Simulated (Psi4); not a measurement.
C$_{4}$H$_{14}$Al$_{2}$O$_{2}$, singlet, geometry from GFN2-xTB (such geometries of metal compounds can be far from the true shape), with bond 8-5 at 1.25 times its length; HF/STO-3G run with Psi4.

Input for Psi4:
```
memory 2 GB

molecule {
0 1
Al    1.39945989    0.03024722   -0.00093552
Al   -1.39945989   -0.03024722    0.00093552
O    -0.02594587    1.20046310    0.00049791
H    -0.04655351    2.15390639   -0.00009484
C     2.32675737    0.04789795    1.76131640
H     2.99709786   -0.81021845    1.85383065
H     1.68453308    0.03902273    2.64616284
H     3.12974345    1.14727814    1.87314450
C     2.32429823    0.05262761   -1.76442556
H     3.00396762   -0.79830224   -1.85477182
H     2.95681205    0.93890324   -1.85781076
H     1.68110833    0.03372054   -2.64841273
O     0.02594587   -1.20046310   -0.00049791
H     0.04655351   -2.15390639    0.00009484
C    -2.32429823   -0.05262761    1.76442556
H    -2.95681205   -0.93890324    1.85781076
H    -3.00396762    0.79830224    1.85477182
H    -1.68110833   -0.03372054    2.64841273
C    -2.32675737   -0.04789795   -1.76131640
H    -2.96914623   -0.92740210   -1.85077888
H    -1.68453308   -0.03902273   -2.64616284
H    -2.99709786    0.81021845   -1.85383065
}

set {
  basis sto-3g
  stability_analysis check
  scf_type pk
}

energy('scf')
print_variables()
```

What the program printed (banner, timings and long lists left out):

```
   => Loading Basis Set <=

    Name: STO-3G
    Role: ORBITAL
    Keyword: BASIS

         ---------------------------------------------------------
                                   SCF
               by Justin Turney, Rob Parrish, Andy Simmonett
                          and Daniel G. A. Smith
                              RHF Reference
         ---------------------------------------------------------

  ==> Geometry <==

    Molecular point group: c1
    Full point group: C1

    Geometry (in Angstrom), charge = 0, multiplicity = 1:

       Center              X                  Y                   Z               Mass
    ------------   -----------------  -----------------  -----------------  -----------------
         AL           1.398366743891     0.028750577421    -0.001087757321    26.981538530000
         AL          -1.400553036109    -0.031743862579     0.000783282679    26.981538530000
         O           -0.027039016109     1.198966457421     0.000345672679    15.994914619570
         H           -0.047646656109     2.152409747421    -0.000247077321     1.007825032230
         C            2.325664223891     0.046401307421     1.761164162679    12.000000000000
         H            2.996004713891    -0.811715092579     1.853678412679     1.007825032230
         H            1.683439933891     0.037526087421     2.646010602679     1.007825032230
         H            3.128650303891     1.145781497421     1.872992262679     1.007825032230
         C            2.323205083891     0.051130967421    -1.764577797321    12.000000000000
         H            3.002874473891    -0.799798882579    -1.854924057321     1.007825032230
         H            2.955718903891     0.937406597421    -1.857962997321     1.007825032230
         H            1.680015183891     0.032223897421    -2.648564967321     1.007825032230
         O            0.024852723891    -1.201959742579    -0.000650147321    15.994914619570
         H            0.045460363891    -2.155403032579    -0.000057397321     1.007825032230
         C           -2.325391376109    -0.054124252579     1.764273322679    12.000000000000
         H           -2.957905196109    -0.940399882579     1.857658522679     1.007825032230
         H           -3.005060766109     0.796805597421     1.854619582679     1.007825032230
         H           -1.682201476109    -0.035217182579     2.648260492679     1.007825032230
         C           -2.327850516109    -0.049394592579    -1.761468637321    12.000000000000
         H           -2.970239376109    -0.928898742579    -1.850931117321     1.007825032230
         H           -1.685626226109    -0.040519372579    -2.646315077321     1.007825032230
         H           -2.998191006109     0.808721807421    -1.853982887321     1.007825032230

  Running in c1 symmetry.

  Rotational constants: A =      0.06309  B =      0.03295  C =      0.02574 [cm^-1]
  Rotational constants: A =   1891.27451  B =    987.84871  C =    771.76263 [MHz]
  Nuclear repulsion =  554.739352546419013

  Charge       = 0
  Multiplicity = 1
  Electrons    = 80
  Nalpha       = 40
  Nbeta        = 40

  ==> Algorithm <==

  SCF Algorithm Type is PK.
  DIIS enabled.
  MOM disabled.
  Fractional occupation disabled.
  Guess Type is SAD.
  Energy threshold   = 1.00e-06
  Density threshold  = 1.00e-06
  Integral threshold = 1.00e-12

  ==> Primary Basis <==

  Basis Set: STO-3G
    Blend: STO-3G
    Number of shells: 42
    Number of basis functions: 62
    Number of Cartesian functions: 62
    Spherical Harmonics?: true
    Max angular momentum: 1

  ==> Integral Setup <==

  Using in-core PK algorithm.
   Calculation information:
      Number of atoms:                  22
      Number of AO shells:              42
      Number of primitives:            126
      Number of atomic orbitals:        62
      Number of basis functions:        62

      Integral cutoff                 1.00e-12
      Number of threads:                 1

[...]
  We computed 335974 shell quartets total.
  Whereas there are 408156 unique shell quartets.

  ==> DiskJK: Disk-Based J/K Matrices <==

    J tasked:                  Yes
    K tasked:                  Yes
    wK tasked:                  No
    Schwarz Cutoff:          1E-12

  Minimum eigenvalue in the overlap matrix is 2.3307158489E-01.
  Reciprocal condition number of the overlap matrix is 1.0244707708E-01.
    Using symmetric orthogonalization.

  ==> Pre-Iterations <==

  SCF Guess: Superposition of Atomic Densities via on-the-fly atomic UHF (no occupation information).

   -------------------------
    Irrep   Nso     Nmo
   -------------------------
     A         62      62
   -------------------------
    Total      62      62
   -------------------------

  ==> Iterations <==

                        Total Energy        Delta E     RMS |[F,P]|

   @RHF iter SAD:  -775.98113318327660   -7.75981e+02   0.00000e+00
   @RHF iter   1:  -783.68575714964265   -7.70462e+00   5.15700e-03 DIIS/ADIIS
   @RHF iter   2:  -783.75630693677294   -7.05498e-02   1.29396e-03 DIIS/ADIIS
   @RHF iter   3:  -783.76035700254397   -4.05007e-03   2.70617e-04 DIIS/ADIIS
   @RHF iter   4:  -783.76066098622857   -3.03984e-04   1.99045e-05 DIIS
   @RHF iter   5:  -783.76066275925996   -1.77303e-06   5.54469e-06 DIIS
   @RHF iter   6:  -783.76066286717491   -1.07915e-07   8.83337e-07 DIIS
  Energy and wave function converged.

	Presorting SO-basis two-electron integrals.
	Sorting File: SO Ints (nn|nn) nbuckets = 1
	Constructing frozen core operators
	Starting first half-transformation.
	Sorting half-transformed integrals.
	First half integral transformation complete.
	Starting second half-transformation.
	Two-electron integral transformation complete.
	Starting first half-transformation.
	Sorting half-transformed integrals.
	First half integral transformation complete.
	Starting second half-transformation.
	Two-electron integral transformation complete.
    Lowest singlet (RHF->RHF) stability eigenvalues:
       A 0.483512         A 0.491101         A 0.501767         A 0.507690
       A 0.510865

    Lowest triplet (RHF->UHF) stability eigenvalues:
       A 0.158544         A 0.271045         A 0.276211         A 0.308297
       A 0.314750

  ==> Post-Iterations <==

    Orbital Energies [Eh]
    ---------------------

    Doubly Occupied:

[...]
      40A     -0.295667

    Virtual:

[...]
      62A      0.847483

    Final Occupation by Irrep:
              A
    DOCC [    40 ]
    NA   [    40 ]
    NB   [    40 ]

  @RHF Final Energy:  -783.76066286717491

   => Energetics <=

    Nuclear Repulsion Energy =            554.7393525464190134
    One-Electron Energy =               -2194.7200066852938107
    Two-Electron Energy =                 856.2199912716998824
    Total Energy =                       -783.7606628671749149

Computation Completed

Properties will be evaluated at   0.000000,   0.000000,   0.000000 [a0]

Properties computed using the SCF density matrix

 Multipole Moments:

 ------------------------------------------------------------------------------------
     Multipole            Electronic (a.u.)      Nuclear  (a.u.)        Total (a.u.)
 ------------------------------------------------------------------------------------

 L = 1.  Multiply by 2.5417464519 to convert [e a0] to [Debye]
 Dipole X            :         -0.2060181            0.1382250           -0.0677931
 Dipole Y            :         -0.2710674            0.1892459           -0.0818214
 Dipole Z            :         -0.0332556            0.0192499           -0.0140056
 Magnitude           :                                                    0.1071765

 ------------------------------------------------------------------------------------

  Variable Map:
  ----------------------------------------------------------------------------
[...]
  Array Variable Map:
  ----------------------------------------------------------------------------
[...]
[...]
```
